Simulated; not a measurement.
Abstraction of Br: SnH3Br + BF2 → SnH3 + BBrF2

Species: SnH3Br `[Br][SnH3]`, singlet; BF2 `F[B]F`, doublet; SnH3 `[SnH3]`, doublet; BBrF2 `FB(F)Br`, singlet. A radical takes Br: the energy is the difference in strength between the Sn–Br bond broken and the B–Br bond made.

Shapes, held fixed at every level: PBE0-D4/def2-TZVP. Programs: an electronic-structure code. The zero-point and thermal change to 298 K, harmonic and unscaled (PBE0-D4/def2-TZVP), is -0.7 kJ/mol.

(1) Estimate ΔH(298 K) of this reaction.

Answers

(1) The highest level, CCSD(T)/def2-TZVPP, gives ΔH(298 K) = -102.2 kJ/mol; the levels span -106.6 to -71.4. The column of differences is taken from that level and isn't an error. No measured value is set beside it here. Open shells run unrestricted. For atoms past krypton def2 sets carry core potentials with scalar relativity. Relativity is left out for Br. Outer-core shells of Br, Sn are correlated, in sets that cover them unevenly. Core time is wall time times threads, on shared x86 and Arm servers, and rough.

```
               level                    kind  ΔH(298 K) (kJ/mol)  less CCSD(T)/def2-TZVPP core time (sum over the molecules)
      MP2/def2-TZVPP     perturbation theory               -98.0                     +4.2                                  –
       HF/def2-TZVPP            Hartree–Fock               -71.4                    +30.8                                  –
r2SCAN-D4/def2-TZVPP                meta-GGA               -93.1                     +9.1                               30 s
  PBE0-D4/def2-TZVPP           global hybrid               -95.4                     +6.8                               15 s
  wB97M-V/def2-TZVPP  range-separated hybrid              -106.6                     -4.4                               58 s
  wB97X-V/def2-TZVPP  range-separated hybrid               -94.4                     +7.8                               44 s
  CCSD(T)/def2-TZVPP   coupled cluster or CI              -102.2                      0.0                               95 s
```

Wall times with 3 to 5 atoms in the input: PBE0-D4/def2-TZVPP single point (4 runs), 0.85 to 2 s each; r2SCAN-D4/def2-TZVPP single point (4 runs), 2.4 to 3.9 s each; wB97X-V/def2-TZVPP single point (4 runs), 3.1 to 6.5 s each; wB97M-V/def2-TZVPP single point (4 runs), 2.8 to 8.5 s each; CCSD(T)/def2-TZVPP single point (4 runs), 5.5 to 13 s each; PBE0-D4/def2-TZVP vibrational analysis (4 runs), 7 to 31 s each. They ran on 2 to 4 threads of Arm Neoverse N1 (where recorded). This isn't a like-for-like benchmark. Some hosts were shared, so the times are rough. The program was a development build.
